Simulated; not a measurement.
Exchange energies: the exact (Fock) value of the Kohn-Sham orbitals and density-functional approximations, as 100 (|E| - |E exact|)/|E exact|, negative where the magnitude is too small. Species: K [Ar] 4s1; Os3+ [Xe] 4f14 5d5. All-electron calculation, non-relativistic Kohn-Sham, r2SCAN, spin-polarised, spherical densities, point nucleus; meta-GGA in the generalised Kohn-Sham scheme. Program: a radial shooting solver on a logarithmic mesh with Libxc functionals. Every spin shell is full or empty, so the densities are truly spherical. Functionals are evaluated on that one density, not self-consistently.

exact (hartree): K -32.6688; Os3+ -316.290
LDA: K -7.52; Os3+ -3.85
B88: K -0.04; Os3+ +0.12
PBE: K -0.56; Os3+ -0.30
PBEsol: K -3.35; Os3+ -1.79
revPBE: K -0.20; Os3+ -0.20
SOGGA: K -3.39; Os3+ -1.80
EV93: K +0.90; Os3+ -0.43
SCAN: K +0.28; Os3+ +0.11

Of two timed runs behind this, the shorter took 0.17 s of wall time and the longer 0.26 s, on one thread (processor not recorded).
